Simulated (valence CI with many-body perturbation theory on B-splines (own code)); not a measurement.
Es XVIII: one-electron terms

Level of theory: relativistic CI+MBPT: four valence electrons over a frozen Dirac-Fock core [Xe] 4f14 5d10, a basis of 7 s, 7 p, 7 d, 7 f, 4 g, 2 h functions for each j, with the one-electron correlation potential Σ1 (screened to all orders), the two-electron term Σ2, the three-electron term Σ3, Breit, model QED; selected single and double excitations, second order for the rest, scaled by the run's own slope (own B-spline code, finite nucleus).

No measured levels were compared; by estimate terms of the open shell hold to a few per cent of their energy, and close levels can change places; configurations with another count of f electrons can be misplaced by thousands of cm⁻¹.

These are the spectroscopic orbitals of the CI (the correlating ones are not listed), shaped by the core and the other valence electrons. h is the expectation value of the core's Dirac-Fock operator, without the valence repulsion; Σ1 is computed up to l = 3 at one energy for each symmetry, that of its lowest orbital but kept below the first core excitation, so for empty shells it is not the orbital's own correlation shift; Breit and QED include the response of the core.

```
Orbital  h (hartree)  Σ1 (cm⁻¹)  Breit (cm⁻¹)  QED (cm⁻¹)  ⟨r⟩ (bohr)
  6s1/2      -15.468     -23497          2612        2478       1.087
  7s1/2      -9.4774      -7244          1212        1115       1.781
  8s1/2      -6.4419      -3337           637         592       2.647
  6p1/2      -14.259     -23126          4115         300       1.135
  7p1/2       -8.865      -7011          1815         130       1.876
  8p1/2      -6.0949      -3369           988        72.2       2.764
  6p3/2      -13.082     -19867          1688         370       1.245
  7p3/2      -8.2974      -6441           786         170       2.010
  8p3/2      -5.7717      -3176           531        97.4       2.924
  6d3/2      -11.254     -14119          1053        -119       1.383
  7d3/2      -7.3497      -5509           550       -59.9       2.196
  8d3/2      -5.2098      -2894           326       -35.0       3.170
  6d5/2      -11.049     -13007           575       -41.2       1.413
  7d5/2      -7.2444      -5205           307       -20.2       2.231
  8d5/2      -5.1474      -2761           191       -11.7       3.211
  5f5/2      -14.785     -21641          -128        -374      0.8424
  6f5/2      -8.8792      -7967          66.2        -119       1.642
  5f7/2      -14.674     -20606          -771        -283      0.8528
  6f7/2      -8.8276      -7854          -161       -87.3       1.654
  5g7/2      -9.7528                     -512       -79.7       1.161
  5g9/2      -9.7531                     -619       -71.1       1.162
```

Among the shells of the start configuration 5f2 6s2, Σ1 is largest in size for 6s1/2, where it is 0.69 % of h.

Lowest root of each symmetry, sizes in configuration state functions:

| J | Parity | Roots | Reference | Variational | Second order | Change by selected CI (cm⁻¹) | Change by second order (cm⁻¹) |
| --- | --- | --- | --- | --- | --- | --- | --- |
| 0 | even | 6 | 54 | 13050 | 112283 | -9284 | -9 |
| 1 | even | 9 | 122 | 31486 | 330558 | -9065 | -23 |
| 2 | even | 18 | 192 | 31995 | 584996 | -7815 | -49 |
| 3 | even | 13 | 193 | 31996 | 649987 | -6804 | -60 |
| 4 | even | 16 | 190 | 31977 | 700076 | -7557 | -62 |
| 5 | even | 11 | 140 | 31889 | 562620 | -7489 | -82 |
| 6 | even | 8 | 100 | 31995 | 434472 | -7722 | -30 |
| 7 | even | 4 | 53 | 22813 | 271342 | -5174 | -8 |
| 8 | even | 4 | 30 | 17506 | 176657 | -5469 | -7 |
| 9 | even | 2 | 9 | 9457 | 189718 | -5514 | -12 |
| 10 | even | 1 | 3 | 5269 | 83663 | -5795 | -9 |
| 0 | odd | 8 | 16 | 16512 | 127612 | -8181 | -8 |
| 1 | odd | 20 | 48 | 31989 | 342762 | -6810 | -18 |
| 2 | odd | 29 | 67 | 31997 | 551515 | -6661 | -50 |
| 3 | odd | 32 | 68 | 31996 | 665221 | -6987 | -107 |
| 4 | odd | 32 | 60 | 31971 | 698122 | -5322 | -93 |
| 5 | odd | 26 | 46 | 31995 | 598290 | -5904 | -77 |
| 6 | odd | 18 | 29 | 31998 | 506472 | -5533 | -43 |
| 7 | odd | 10 | 16 | 31999 | 405568 | -5677 | -13 |
| 8 | odd | 6 | 7 | 22811 | 259758 | -5989 | -9 |
| 9 | odd | 1 | 1 | 8454 | 137940 | -7907 | -15 |

Cost: the calculation behind this needed 5.1 min (wall time) on one thread of Intel Xeon at 2.3 GHz. The host was shared, so the time is rough.
